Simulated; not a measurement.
Values are calculated unless marked as measured or tabulated.
All-electron atom: Pu52+ in [Kr] 4d6 (the NIST ground configuration).

Code: a radial shooting solver on a logarithmic mesh with Libxc functionals. Model: Dirac Kohn-Sham, exchange-only PBE, spin-unpolarised, spherical densities, finite nucleus; open shells fill j = l - 1/2 first; Fermi nuclear charge, rms radius 5.8948 fm.

Energy parts (eV):
part                   energy
total              -753979.88
kinetic             945167.65
electron-nucleus  -1841198.05
Hartree             152522.50
exchange            -10471.98

Orbitals (lengths in bohr, moments of r in powers of bohr):
orbital	occ.	eigenvalue (eV)	<r>	<1/r>	<r^4>
1s1/2	2	-124547.6	0.01323	127.3	1.750e-07
2s1/2	2	-25622.99	0.05468	32.35	0.00002343
2p1/2	2	-24848.17	0.04412	32.35	0.00001328
2p3/2	4	-20585.24	0.05461	23.37	0.00002596
3s1/2	2	-8439.302	0.1413	11.87	0.0007974
3p1/2	2	-8088.870	0.1324	11.78	0.0006694
3p3/2	4	-7078.270	0.1504	9.419	0.001069
3d3/2	4	-6529.568	0.1294	9.296	0.0006638
3d5/2	6	-6325.712	0.1347	8.831	0.0007571
4s1/2	2	-3826.716	0.2873	5.543	0.01213
4p1/2	2	-3668.968	0.2825	5.462	0.01174
4p3/2	4	-3342.958	0.3099	4.647	0.01672
4d3/2	4	-3099.686	0.2972	4.523	0.01504
4d5/2	2	-3034.090	0.3046	4.360	0.01646

The highest occupied level is 4d5/2 at -3034.1 eV. The electron density at the nucleus is 7.242e+06 e/bohr^3. For comparison, the ionisation energy in NIST's Atomic Spectra Database is 3072 eV (theoretical). In exact Kohn-Sham theory the highest level is minus the ionisation energy; the functional's error, spin-orbit coupling or QED terms that a run lacks, the filling of open shells and the uncertainty of a tabulated value can all part the two.

Beside tabulated values, note that spin-unpolarised runs miss the spin-polarisation part of the exchange energy of open shells.

Timing: the calculation behind this needed 0.13 s of wall time on one thread (processor not recorded).
